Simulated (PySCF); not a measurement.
Structure problem from calculated spectra and properties.

Elements present: C, H, O and S. Monoisotopic mass: 116.0296 u.

* Triplet: lowest triplet excitation (Tamm–Dancoff): 3.74 eV [TDA PBE0/def2-SVPD]
* NMR, other nuclei: isotropic shieldings of nuclei other than C and H, by class: 261 (1 O), 376 (1 S) ppm [GIAO PBE0/pcSseg-1]
* UV, first state: lowest singlet excitation: 4.96 eV (250 nm, f = 0.001) [TDDFT PBE0/def2-SVPD]
* Rotational structure: rotational constants A, B, C: 3.907, 1.899, 1.419 GHz [GFN2-xTB]
* 1H NMR: chemical shifts (computed TMS as zero) by class: 6.06 (1 H), 5.50 (1 H), 5.44 (1 H), 3.45 (3 H), 3.22 (1 H), 3.10 (1 H) ppm [GIAO PBE0/pcSseg-1]
* UV, strongest line: among the 6 lowest singlet transitions: S2 at 5.52 eV (225 nm, f = 0.127) [TDDFT PBE0/def2-SVPD]
* 13C NMR: chemical shifts (computed TMS as zero) by class: 133.3 (1 C), 123.8 (1 C), 97.7 (1 C), 57.8 (1 C), 48.1 (1 C) ppm [GIAO PBE0/pcSseg-1]

The electronic properties come from PySCF, for the isolated species, density fitting. Levels stand in brackets. The structure is a single GFN2-xTB conformer in the gas phase; no vibrational or solvent corrections. NMR classes are plain means over equivalent atoms (diastereotopic ones count apart unless rotation or inversion swaps them), as if these changed places fast.

**Question.** Which formula fits the mass and the elements?

**Answer.** C5H8OS (calculated 116.0296). No other formula that holds each of these elements comes within 0.0003 u with a fitting electron parity and a possible valence count.

**Question.** Propose a structure and show how it fits.

**Answer.** Numbering: `[CH3:1][O:2][C@H:3]1[CH2:4][CH:5]=[CH:6][S:7]1`. Its formula, C5H8OS, gives 2 degrees of unsaturation: 1 ring and 1 π bond in the structure found. 5 carbons fall into 5 classes; from least to most shielded: alkene CH carbon [C6] (133.3 ppm), alkene CH carbon [C5] (123.8 ppm), ring sp3 carbon bound to oxygen [C3] (97.7 ppm), methoxy carbon [C1] (57.8 ppm), allylic carbon [C4] (48.1 ppm). Hydrogen classes from least to most shielded: 1 H on an alkene CH carbon, C6 (6.06 ppm), 1 H on an alkene CH carbon, C5 (5.50 ppm), 1 H on an sp3 carbon bound to oxygen, C3 (5.44 ppm), 3 H on a methoxy carbon, C1 (3.45 ppm, a mean of values up to 0.8 ppm apart in this geometry), 1 H on an allylic carbon, C4 (3.22 ppm), 1 H on an allylic carbon, C4 (3.10 ppm). The other shieldings belong to: 261 ppm, ether oxygen [O2]; 376 ppm, sulfide sulfur [S7]. The optimised geometry has point group C1 and is an asymmetric top. Structure: `CO[C@H]1CC=CS1`. Computed isomers that give other values at the same levels: `C=CCOC(C)=S` (13C chemical shifts (computed TMS as zero) by class: 229.1 (1 C), 142.7 (1 C), 124.6 (1 C), 79.2 (1 C), 35.9 (1 C) ppm); `CC1=C[S@](=O)CC1` (13C chemical shifts (computed TMS as zero) by class: 160.4 (1 C), 142.5 (1 C), 58.1 (1 C), 40.6 (1 C), 20.9 (1 C) ppm); `O=[S@]1C=CCCC1` (13C chemical shifts (computed TMS as zero) by class: 150.6 (1 C), 137.6 (1 C), 56.9 (1 C), 31.4 (1 C), 20.9 (1 C) ppm). The assignments are read from this structure; whether some other isomer fits the data as well wasn't checked. The mirror image fits equally.

The values belong to the conformer `[CH3:1][O:2][C@H:3]1[CH2:4][CH:5]=[CH:6][S:7]1`: C1–O2–C3–C4 173°.

Wall time of the runs with 15 atoms in the input: PBE0/pcSseg-1 NMR shielding (4 runs), 15 to 34 s each; TDDFT PBE0/def2-SVPD, 35 s. They ran on one thread of Arm Neoverse N1 or Arm Neoverse V2 (where recorded). Each time covers all that its run computed. Some hosts were shared with other jobs, which can slow a run.
